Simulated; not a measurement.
`C=C(F)[SiH3]` + CH₃SH → `C=C([SiH3])SC` + H–F  (substitution at a C–F bond)

Computed with an electronic-structure code on PBE0-D4/def2-TZVP structures; ΔE is electronic, products minus reactants. CCSD(T)/CBS is the MP2 limit (def2-TZVPP, def2-QZVPP) plus CCSD(T) − MP2 in def2-TZVPP, frozen cores. This one scheme is used for every species. Functionals use def2-TZVPP. Each species was taken in one conformer, which may not be the lowest.

`C=C(F)[SiH3]`:

Z-matrix (Å, degrees):
```
Si
C 1 1.877
H 1 1.485 2 109.8
H 1 1.485 2 109.8 3 119.7
H 1 1.483 2 107.6 3 -120.1
F 2 1.354 1 114.2 3 -59.8
C 2 1.323 1 126.7 3 120.2
H 7 1.084 2 121.6 1 180.0
H 7 1.082 2 119.7 1 -0.0
```

CH₃SH:

Cartesian coordinates in Å:
```
C -0.471 0.136 -0.038
S 0.894 -1.045 0.028
H -0.549 0.708 0.886
H -1.378 -0.456 -0.158
H -0.378 0.807 -0.891
H 1.882 -0.149 0.173
```

`C=C([SiH3])SC`:

```xyz
13

C     2.165   -0.355    0.077
C     0.869   -0.031    0.123
Si   -0.390   -1.349    0.542
S     0.401    1.649   -0.068
C    -1.310    1.544   -0.611
H     2.494   -1.367    0.285
H     2.936    0.376   -0.152
H     0.347   -2.605    0.829
H    -1.326   -1.584   -0.589
H    -1.198   -0.950    1.725
H    -1.397    1.041   -1.573
H    -1.944    1.055    0.131
H    -1.647    2.576   -0.720
```

H–F:

Cartesian coordinates in Å:
```
F 0.204 0.233 0.340
H -0.204 -0.233 -0.340
```

```json
{"species": "`C=C(F)[SiH3]`", "ωB97M-V energy (Eh)": "-468.51063"}
{"species": "CH₃SH", "ωB97M-V energy (Eh)": "-438.67380"}
{"species": "`C=C([SiH3])SC`", "ωB97M-V energy (Eh)": "-806.73852"}
{"species": "H–F", "ωB97M-V energy (Eh)": "-100.46072"}
```

Work out ΔE.

ΔE = (-806.73852) + (-100.46072) − (-468.51063) − (-438.67380) = -0.01481 Eh = -0.40 eV. CCSD(T)/CBS gives -0.57 eV.

Largest T1 diagnostic among the species: 0.013.

In def2-TZVPP, CCSD(T) changes the Hartree–Fock value by −0.37 eV (the triples alone add −0.06 eV) and MP2 changes it by −0.55 eV. The D4 term adds −0.18 eV with B3LYP and −0.10 eV with PBE0; it sums over pairs of atoms, weighted by their polarisabilities, and B3LYP, whose exchange is more repulsive, gets the larger term.

B3LYP here is the variant with VWN-RPA as its local correlation; programs differ in this.

Wall times of runs on species here (2 to 13 atoms): B97M-V/def2-TZVPP single point (3 runs), 0.45 to 7.5 s each; PBE0-D4/def2-TZVPP single point (4 runs), 0.15 to 3.6 s each; CCSD(T)/def2-QZVPP single point (2 runs), 0.75 to 14 s each; PBE0-D4/def2-TZVP vibrational analysis (3 runs), 1.2 to 94 s each; MP2/def2-QZVPP single point (2 runs), 15 to 36 s each; CCSD(T)/def2-TZVPP single point (4 runs), 0.25 s to 3.7 min each. They ran on 2 to 4 threads of Arm Neoverse V2 or Intel Xeon 6975P-C (where recorded). Some hosts were shared, and the program was a development build.
